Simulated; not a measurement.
Gas-phase electronic energies from the program, PBE0-D4/def2-TZVP geometries. CCSD(T)/CBS is the MP2 limit (def2-TZVPP, def2-QZVPP) plus CCSD(T) − MP2 in def2-TZVPP, frozen cores. This one scheme is used for every species. Functionals use def2-TZVPP. B3LYP here is the variant with VWN-RPA as its local correlation; programs differ in this. One conformer a species, not always the lowest.

`C[SiH2]SP` + `C=C(O)F` → `C=C(F)O[SiH2]C` + `PS`  (ligand exchange at the Si–S bond)

Q: Is it downhill or uphill in electronic energy at CCSD(T)/CBS, and by how much? (Estimate.)

A: Computed: Downhill: ΔE = -30.0 kJ/mol.

Q: What do these levels give: r2SCAN-D4, B3LYP-D4, ωB97X-V, ωB97M-V, B2PLYP, PBE, B3LYP, CCSD/def2-TZVPP, HF/def2-QZVPP, MP2/def2-QZVPP, SCS-MP2/def2-QZVPP, HF/CBS(def2)? (Estimate.)

A: The calculation gave: r2SCAN-D4 -28.7, B3LYP-D4 -34.0, ωB97X-V -32.8, ωB97M-V -31.7, B2PLYP -36.4, PBE -20.2, B3LYP -38.4, CCSD/def2-TZVPP -37.1, HF/def2-QZVPP -50.0, MP2/def2-QZVPP -27.9, SCS-MP2/def2-QZVPP -34.0, HF/CBS(def2) -50.2 kJ/mol.

Largest T1 diagnostic among the species: 0.012.

In def2-TZVPP, CCSD(T) changes the Hartree–Fock value by +15.2 kJ/mol (the triples alone add +3.4 kJ/mol) and MP2 changes it by +19.3 kJ/mol. The D4 term adds +4.4 kJ/mol with B3LYP and +2.1 kJ/mol with PBE0; it sums over pairs of atoms, weighted by their polarisabilities, and B3LYP, whose exchange is more repulsive, gets the larger term.

Wall times of runs on species here (5 to 13 atoms): PBE0-D4/def2-TZVPP single point (4 runs), 1.1 to 3 s each on 2 to 4 threads, plus one NVIDIA H100 GPU for one of the runs; PBE0-D4/def2-TZVP vibrational analysis (3 runs), 20 s to 1.8 min each on 2 to 4 threads. They ran on various AMD EPYC and Arm Neoverse processors. The hosts and some GPUs were shared, and the program was a development build.
